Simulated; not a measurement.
Values are calculated unless marked as measured or tabulated.
The chromium ion Cr+, 23 electrons, occupied as [Ne] 3s2 3p5 3d5 4s1 (not the ground configuration).

Code: a radial shooting solver on a logarithmic mesh with Libxc functionals. Model: non-relativistic Kohn-Sham, BLYP, spin-unpolarised, spherical densities, point nucleus.

Energy parts (eV):
| part | energy |
|---|---|
| total | -28366.396 |
| kinetic | 28344.196 |
| electron-nucleus | -67108.913 |
| Hartree | 11706.503 |
| exchange-correlation | -1308.183 |

Orbitals (lengths in bohr, moments of r in powers of bohr; <r^-3> diverges for s and p1/2; r(max) is where P^2 peaks; r(90%) holds 90 % of the orbital's charge):
| orbital | occ. | eigenvalue (eV) | r(max) | <1/r> | <r^-3> | r(90%) |
|---|---|---|---|---|---|---|
| 1s | 2 | -5853.068 | 0.04224 | 23.52 | - | 0.114 |
| 2s | 2 | -672.4599 | 0.2460 | 4.980 | - | 0.459 |
| 2p | 6 | -574.0988 | 0.1985 | 4.929 | 351.9 | 0.428 |
| 3s | 2 | -85.4795 | 0.7807 | 1.560 | - | 1.35 |
| 3p | 5 | -57.9806 | 0.7954 | 1.438 | 42.68 | 1.47 |
| 3d | 5 | -14.8341 | 0.8087 | 1.085 | 3.476 | 2.15 |
| 4s | 1 | -11.4859 | 2.475 | 0.4474 | - | 4.33 |

The highest occupied level is 4s at -11.486 eV. Virial ratio -V/T = 2.00078. The density falls to 0.001 e/bohr^3 at r = 4.02 bohr. Summed over all electrons, <r^2> = 27.72 bohr^2, which gives a Langevin (diamagnetic) susceptibility term of -22 x 10^-6 cm^3/mol.

Cost: the run behind this took 0.07 s of wall time on one thread of Arm Neoverse V2. The host was shared, so the time is rough.
